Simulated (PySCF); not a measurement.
**Structure revision by computed shifts**

A compound C$_{6}$H$_{11}$OP gives the data below (simulated from a calculation) and was assigned the structure `C=C[C@@H]1C[P@H](=O)[C@@H]1C`.

$^{13}$C{$^{1}$H} NMR (computed): δ 186.2 (C), 163.9 (CH), 43.5 (CH), 19.8 (CH3), 19.7 (CH3), 19.1 (CH3).

$^{1}$H NMR (400 MHz, computed): δ 8.92 (m, 1H), 2.49 (m, 3H), 1.56 (m, 3H), 1.55 (m, 3H), 1.22 (m, 1H).

[PySCF 2.14.0 with density-fitted response routines: structure optimised with GFN2-xTB; shieldings: GIAO PBE0/pcSseg-1; one averaged value for each set of equivalent atoms; relativity neglected; one conformer; gas phase]

Shifts are taken against calculated references (same method and geometry level): $^{1}$H (σref 31.72), $^{13}$C (σref 186.93) against TMS.

Q: Compare with the shifts computed for the proposed structure, pairing carbons in order of shift.

A: Structure with atom numbers: `[CH2:1]=[CH:2][C@@H:3]1[CH2:4][P@H:5](=[O:6])[C@@H:7]1[CH3:8]` (H(Xn): hydrogen on atom n).

| atom | computed for proposal | given list | difference |
| --- | --- | --- | --- |
| C2 | 147.6 | 186.2 | -38.6 |
| C1 | 123.6 | 163.9 | -40.3 |
| C7 | 52.3 | 43.5 | +8.8 |
| C4 | 43.2 | 19.8 | +23.4 |
| C3 | 33.3 | 19.7 | +13.6 |
| C8 | 9.9 | 19.1 | -9.2 |

The rms difference is 25.9 ppm and the largest -40.3 ppm at C1 (terminal =CH2 carbon). The carbon types in order of shift don't match either: CH, CH2, CH, CH2, CH, CH3 for the proposal against C, CH, CH, CH3, CH3, CH3 in the data. The proposal doesn't fit.

Q: Which isomer fits?

A: SMILES CC1=C[P@]1(=O)C(C)C.

- δC 186.2: fully substituted alkene carbon.
- δC 163.9: alkene CH; the olefinic region.
- δC 19.7: allylic methyl carbon; aliphatic region, no heteroatom directly attached.
- δH 8.92: hydrogen on an alkene CH.

Other isomers checked: CP1CCC(=O)CC1 (rms 51.6 ppm).

The shifts were computed for this structure.

Splittings by $^{31}$P in the carbon and heteronuclear signals aren't shown, as no couplings were computed. Shifts are as computed. Against solution values, carbons near 30 ppm lie about +3 ppm off and those near 130 ppm about +5 ppm. Of 1211 compounds with measured shifts, 218 miss one by over three times the rms of a fit or turn the order of signals round; such compounds aren't used in these exercises. No couplings were computed; multiplicities are counted from neighbouring protons, with m where these are inequivalent, close in shift, in a saturated or five-membered ring or joined by F or P, and br s for small geminal =CH2 splittings.

Time and hardware: 3 timed runs behind this (PBE0/pcSseg-1 NMR shielding; inputs of 19 atoms) needed 55 s to 2.1 min of wall time each, on one thread of Arm Neoverse N1 (where recorded). Some hosts were shared, so the times are rough.
